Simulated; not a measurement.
Consider the redistribution: `CC#[C][Zn][Cl]` + `C[SiH2]Br` → `[Cl][Zn][Br]` + `CC#C[SiH2]C`.

Program: an electronic-structure code. Geometries: PBE0-D4/def2-TZVP. ΔE: electronic, gas phase. CCSD(T)/CBS is the MP2 limit (def2-TZVPP, def2-QZVPP) plus CCSD(T) − MP2 in def2-TZVPP, frozen cores. For Br outer-core shells are correlated without core-valence functions, which leaves a few kJ/mol of doubt a bond. Scalar relativity is left out up to krypton.

`CC#[C][Zn][Cl]`:

Cartesian coordinates in Å:
```
C -1.492 -0.618 -0.691
C -0.262 -0.109 -0.121
C 0.767 0.318 0.356
Zn 2.339 0.969 1.083
Cl 4.115 1.704 1.905
H -1.989 0.148 -1.291
H -1.295 -1.479 -1.335
H -2.183 -0.934 0.095
```

`C[SiH2]Br`:

Cartesian coordinates in Å:
```
C -0.418 -0.929 0.071
Si 0.224 0.796 -0.184
Br 1.930 1.173 1.200
H -1.256 -1.118 -0.606
H -0.765 -1.064 1.097
H 0.362 -1.666 -0.131
H -0.810 1.815 0.115
H 0.733 0.993 -1.563
```

`[Cl][Zn][Br]`:

```xyz
3

Cl    0.964   -1.837    0.490
Zn    0.020   -0.038    0.010
Br   -0.984    1.875   -0.500
```

`CC#C[SiH2]C`:

Cartesian coordinates in Å:
```
C -2.097 -0.556 -2.051
C -1.258 -0.151 -0.942
C -0.561 0.188 -0.014
Si 0.504 0.688 1.374
C 2.217 -0.031 1.185
H -3.075 -0.892 -1.696
H -1.638 -1.377 -2.607
H -2.255 0.276 -2.742
H 0.568 2.173 1.415
H -0.116 0.218 2.642
H 2.176 -1.122 1.158
H 2.854 0.269 2.020
H 2.679 0.316 0.258
```

| species | CCSD(T)/def2-TZVPP energy (Eh) |
| --- | --- |
| `CC#[C][Zn][Cl]` | -2353.91662 |
| `C[SiH2]Br` | -2902.85460 |
| `[Cl][Zn][Br]` | -4810.81907 |
| `CC#C[SiH2]C` | -445.96342 |

(1) Work out ΔE.

Largest T1 diagnostic among the species: 0.014.

Answers

(1) ΔE = (-4810.81907) + (-445.96342) − (-2353.91662) − (-2902.85460) = -0.01127 Eh = -7.1 kcal/mol. CCSD(T)/CBS gives -10.1 kcal/mol.

In def2-TZVPP, CCSD(T) changes the Hartree–Fock value by +6.2 kcal/mol (the triples alone add +0.8 kcal/mol) and MP2 changes it by +7.3 kcal/mol. From PBE to PBE0 (25 % exact exchange), in def2-TZVPP and without D4, ΔE moves by −1.2 kcal/mol.

Wall-clock times of runs on species here (3 to 13 atoms): PBE0-D4/def2-TZVPP single point (4 runs), 1.2 to 3.2 s each; PBE0-D4/def2-TZVP relaxation (4 runs), 7 to 24 s each; MP2/def2-QZVPP single point (2 runs), 8 to 20 s each; PBE0-D4/def2-TZVP vibrational analysis (3 runs), 23 s to 1.9 min each; CCSD(T)/def2-TZVPP single point (2 runs), 24 s to 2.3 min each. They ran on 2 to 4 threads of Arm Neoverse V2 (where recorded). Some hosts were shared, so the times are rough. The program was a development build.
